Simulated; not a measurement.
System: Ga2 (charge 0, triplet). SMILES: [Ga][Ga]
Geometry from a B3LYP-D3(BJ)/def2-TZVP optimisation:
```xyz
2

Ga     0.0000     0.0000    -1.3696
Ga     0.0000     0.0000     1.3696
```
Charge 0, spin multiplicity 3.

Task: Give the harmonic wavenumbers at B3LYP-D3(BJ)/def2-TZVP (finite differences of forces, unscaled).

Result: 155 cm⁻¹. Zero-point energy 0.2 kcal/mol.

Task: From these and the geometry, give the ideal-gas thermochemistry at 298.15 K and 1 atm (rigid rotor, harmonic oscillator).

Result: Point group D∞h, rotational symmetry number 2. Rotational constants 1.932, 1.932 GHz. S(trans) 40.71, S(rot) 16.66, S(vib) 2.61, S(elec, spin only) 2.18, S 62.2 cal/(mol K). H(298) - H(0) 2.47 kcal/mol; G - E(el) -15.8 kcal/mol.
